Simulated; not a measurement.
Isolated molecules relaxed with PBE0-D4/def2-TZVP; ΔE leaves out vibrations. CBS: MP2 limit from def2 TZ/QZ plus the TZ coupled-cluster correction, frozen cores. This one scheme is used for every species. DFT in def2-TZVPP. Each species was taken in one conformer, which may not be the lowest. Close contacts that the SMILES don't draw, and that count in the energies: B···Cl 2.43 Å in `CC(Cl)BCl`.

Reaction (isomerisation): `CC(Cl)BCl` → `CCB(Cl)Cl`

(1) Is it downhill or uphill in electronic energy at CCSD(T)/CBS, and by how much? (Best estimate.)

(2) What do these levels give: BLYP-D4, r2SCAN-D4, B97M-V, CAM-B3LYP-D4, revPBE, CCSD(T)/def2-SVP? (An estimate is asked.)

(3) What do rigid-rotor, harmonic-oscillator terms from PBE0-D4/def2-TZVP frequencies (298.15 K, 1 bar) make of the CCSD(T)/CBS value? (Best estimate.)

Largest T1 diagnostic among the species: 0.011.

## Answers

(1) Computed: Downhill: ΔE = -147.1 kJ/mol.

(2) Computed: BLYP-D4 -140.5, r2SCAN-D4 -150.2, B97M-V -157.4, CAM-B3LYP-D4 -148.7, revPBE -143.9, CCSD(T)/def2-SVP -160.8 kJ/mol.

(3) Computed: ΔZPE = +3.6 kJ/mol, ΔH = -143.3 kJ/mol, ΔS = 6 J/(mol·K), ΔG = -145.0 kJ/mol. Modes under 50 cm⁻¹ make the entropy rough.

Leaving LDA and LC-ωPBE aside and taking each functional with its dispersion term where it has one, the values spread over 16.9 kJ/mol, from B97M-V to BLYP-D4. LDA lies −3.6 kJ/mol from PBE without D4. From BLYP to BHLYP (50 % exact exchange), in def2-TZVPP and without D4, ΔE moves by −8.0 kJ/mol.

Wall times of runs on species here (10 atoms): BLYP-D4/def2-TZVPP single point (2 runs), 0.75 to 2 s each; CAM-B3LYP-D4/def2-TZVPP single point (2 runs), 1.2 to 3.6 s each; B97M-V/def2-TZVPP single point (2 runs), 2.6 to 8.5 s each; PBE0-D4/def2-TZVP vibrational analysis (2 runs), 52 s to 2.4 min each. They ran on 4 threads of AMD EPYC 9R45 or Arm Neoverse V1. The hosts were shared with other jobs. The program was a development build.
